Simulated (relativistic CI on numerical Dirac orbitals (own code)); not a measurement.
**Line list: Electric-dipole lines, Es¹⁷⁺**

Method of calculation: Dirac-Coulomb-Breit CI, orbitals from a KLI potential per configuration, QED by a radiative potential, unscaled Slater integrals (own radial code, finite nucleus).

CI space (outside the closed core [Xe] 4f14): 5d¹⁰5f²6s², 5d¹⁰5f6s²6p, 5d¹⁰5f⁴, 5d¹⁰5f²6s6p, 5d¹⁰5f³6s, 5d¹⁰5f6s6p², 5d¹⁰5f³6p, 5d¹⁰5f²6s6d, 5d¹⁰6s²6p6d, 5d¹⁰5f6s²5g, 5d¹⁰5f6s²6d, 5d⁹5f³6s², 5d¹⁰6s²6p7s, 5d¹⁰5f²6s6f, 5d¹⁰6s²5g6p, 5d¹⁰5f³6d, 5d¹⁰5f6s²7s, 5d¹⁰5f²6p6d, 5d¹⁰5f²6s6g, 5d¹⁰5f³7s, 5d¹⁰5f6s²6f, 5d¹⁰5f6s²7p, 5d¹⁰5f6s6p6f, 5d¹⁰5f³5g, 5d¹⁰6s²6p², 5d¹⁰6s6p³, 5d¹⁰6s6p²6d, 5d¹⁰5f²6p², 5d¹⁰5f6p³, 5d¹⁰5f5g6p², 5d¹⁰5f6p²6d, 5d¹⁰6s²6d², 5d¹⁰6s6p6d², 5d¹⁰6s6d³, 5d¹⁰5f6s6p6d, 5d¹⁰5f6p6d², 5d¹⁰6s5g6p6d, 5d¹⁰5f²6d², 5d¹⁰5f5g6d², 5d¹⁰5f6d³, 5d¹⁰6s²5g², 5d¹⁰6s5g²6p, 5d¹⁰6s5g²6d, 5d¹⁰6s²6p6f, 5d¹⁰6s6p²6f, 5d¹⁰6s6p6d6f, 5d¹⁰6s²6f², 5d¹⁰6s6p6f², 5d¹⁰6s6d6f², 5d¹⁰5f6s6p7s, 5d¹⁰6s6p²7s, 5d¹⁰5f6p²7s, 5d¹⁰5f6p6d7s, 5d¹⁰6s5g6p7s, 5d¹⁰6s6p6d7s, 5d¹⁰5f6s5g6p, 5d¹⁰6s5g6p², 5d¹⁰5f5g6p6d. Double excitations out of closed p, d and f shells are left out; levels of such configurations are missing from the list, as are those of other unlisted configurations, and high levels can miss mixing partners. Some configurations lack a partner that the ground configuration has and come out too high, among them 5d⁹5f³6s², 5d¹⁰5f6s²6f, 5d¹⁰5f6s²7p, 5d¹⁰5f6s²7s, 5d¹⁰5f²6s6f.

```
λ vac (nm)                Lower                   Upper   A (s⁻¹)  E lower (eV)  E upper (eV)
    19.792   5d¹⁰5f²6s² ³H4 [1]  5d¹⁰5f²6s6p ³G°3 [296]  3.40e+10        0.0000       62.6444
    20.095   5d¹⁰5f²6s² ³F3 [6]  5d¹⁰5f6s6p² ³G°3 [365]  3.58e+10        3.3948       65.0951
    20.116   5d¹⁰5f²6s² ³F2 [2]  5d¹⁰5f²6s6p ³G°3 [296]  3.17e+10        1.0109       62.6444
    20.293   5d¹⁰5f²6s² ¹G4 [5]  5d¹⁰5f²6s6p ³G°4 [341]  2.84e+10        2.9868       64.0831
    20.384   5d¹⁰5f²6s² ³H4 [1]  5d¹⁰5f²6s6p ³I°5 [252]  5.65e+10        0.0000       60.8243
    20.411   5d¹⁰5f²6s² ³F2 [2]  5d¹⁰5f²6s6p ³F°2 [270]  3.96e+10        1.0109       61.7535
    20.416   5d¹⁰5f²6s² ³H5 [3]  5d¹⁰5f²6s6p ³H°5 [314]  3.73e+10        2.5216       63.2498
    20.419   5d¹⁰5f²6s² ³H6 [7]  5d¹⁰5f²6s6p ³I°7 [366]  8.74e+10        4.4487       65.1677
    20.421   5d¹⁰5f²6s² ³H4 [1]  5d¹⁰5f²6s6p ³G°3 [248]  1.90e+10        0.0000       60.7147
    20.423   5d¹⁰5f²6s² ³H5 [3]  5d¹⁰5f²6s6p ³I°6 [313]  7.75e+10        2.5216       63.2288
    20.448   5d¹⁰5f²6s² ³H6 [7]  5d¹⁰5f²6s6p ³H°6 [364]  3.32e+10        4.4487       65.0812
    20.463   5d¹⁰5f²6s² ³H4 [1]  5d¹⁰5f²6s6p ³I°5 [243]  2.12e+10        0.0000       60.5898
    20.505   5d¹⁰5f²6s² ¹G4 [5]  5d¹⁰5f²6s6p ³H°5 [319]  2.32e+10        2.9868       63.4508
    20.574   5d¹⁰5f²6s² ¹G4 [5]  5d¹⁰5f²6s6p ³H°5 [314]  2.83e+10        2.9868       63.2498
    20.599   5d¹⁰5f²6s² ³H6 [7]  5d¹⁰5f²6s6p ¹I°6 [351]  3.81e+10        4.4487       64.6392
    20.600   5d¹⁰5f²6s² ³H4 [1]  5d¹⁰5f²6s6p ³H°4 [232]  2.25e+10        0.0000       60.1861
    20.614  5d¹⁰5f²6s² ³F4 [11]  5d¹⁰5f²6s6p ³G°5 [393]  3.95e+10        6.0185       66.1642
    20.858   5d¹⁰5f²6s² ³H5 [3]  5d¹⁰5f6s6p² ³G°5 [276]  1.59e+10        2.5216       61.9633
    20.972   5d¹⁰5f²6s² ³H4 [1]  5d¹⁰5f²6s6p ⁵F°4 [210]  2.07e+10        0.0000       59.1189
    21.070   5d¹⁰5f²6s² ³H5 [3]  5d¹⁰5f²6s6p ⁵F°5 [260]  1.44e+10        2.5216       61.3669
```

Terms are leading LS components. Brackets give the number of a level in order of energy, since labels repeat. The list gives strong lines, with weight on those to low levels, without lines whose two gauges differ by over a factor of 2.5, among the lowest 400 of 11228 levels, so that lines to higher ones, which can be the strongest, are missing. Levels whose partners in the same complex of configurations lie outside the list can be far off, and so can their lines. Rates are taken at the computed energies, electric ones in the length gauge.

At this charge transitions that keep the count of f electrons are usually good to a few per cent. Terms inside the open d or f shell come out 10 to 20 % too wide with unscaled integrals. Levels that differ in their count of f electrons can be misplaced by several ten thousand cm⁻¹, since the correlation energy of f electrons is missing or only estimated; rates across such gaps can be off by orders of magnitude.

LS names give the leading component of a level, which can be under half, so a name can repeat, a term be missing and a line seem to break the LS rules.

Time and hardware: the run behind this took 19 s (wall time) on one thread of Arm Neoverse V1. The host was shared with other jobs, which can slow a run.
